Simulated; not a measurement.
Db II, configuration [Rn] 5f14 6d2 6f2 (not the ground configuration). Method: Dirac Kohn-Sham, LDA (Slater exchange, Perdew-Wang correlation), spin-unpolarised, spherical densities, point nucleus; open shells fill j = l - 1/2 first; computed with a radial shooting solver on a logarithmic mesh with Libxc functionals. Some entries of the table are withheld. Estimate them.

orbital  occ.  eigenvalue (Ry)  <1/r> (bohr^-1)  <r> (bohr)
1s1/2       2        -11885.83            161.8     0.01101
2s1/2       2        -2342.909            42.28     0.04532
2p1/2       2        -2266.576            42.01     0.03590
2p3/2       4        -1709.059            26.60     0.04811
3s1/2       2        -616.2035            15.00      0.1192
3p1/2       2        -581.9476            14.85      0.1111
3p3/2       4        -449.1001            10.74      0.1329
3d3/2       4        -398.6314            10.65      0.1136
3d5/2       6        -374.2516            9.959      0.1198
4s1/2       2        -169.7636            6.406      0.2565
4p1/2       2        -153.8574            6.274      0.2531
4p3/2       4        -116.9928            4.868      0.2939
4d3/2       4        -92.96942            4.701      0.2863
4d5/2       6        -86.66077            4.456      0.2976
4f5/2       6              (1)            4.232      0.2782
4f7/2       8              (2)            4.140      0.2836
5s1/2       2        -41.68225            2.934      0.5147
5p1/2       2        -34.94647            2.813      0.5277
5p3/2       4        -24.91986            2.266      0.6120
5d3/2       4        -15.34532            2.051      0.6597
5d5/2       6        -13.89119            1.949      0.6873
6s1/2       2         -7.41942            1.236       1.109
6p1/2       2         -5.29092            1.112       1.215
6p3/2       4         -3.59262           0.8799       1.472
5f5/2       6              (3)            1.487      0.8866
5f7/2       8              (4)            1.444      0.9126
6d3/2       2         -1.38066           0.6215       2.045
6d5/2       0         -1.26350           0.5842       2.164
6f5/2       2         -0.23411           0.1890       6.302
6f7/2       0         -0.23273           0.1874       6.352

Answer. 
(1) 4f5/2 eigenvalue (Ry): -54.99008
(2) 4f7/2 eigenvalue (Ry): -53.18798
(3) 5f5/2 eigenvalue (Ry): -3.08183
(4) 5f7/2 eigenvalue (Ry): -2.83569

The run behind this took 0.23 s (wall time) on one thread of Arm Neoverse V2. The host was shared, so the time is rough.
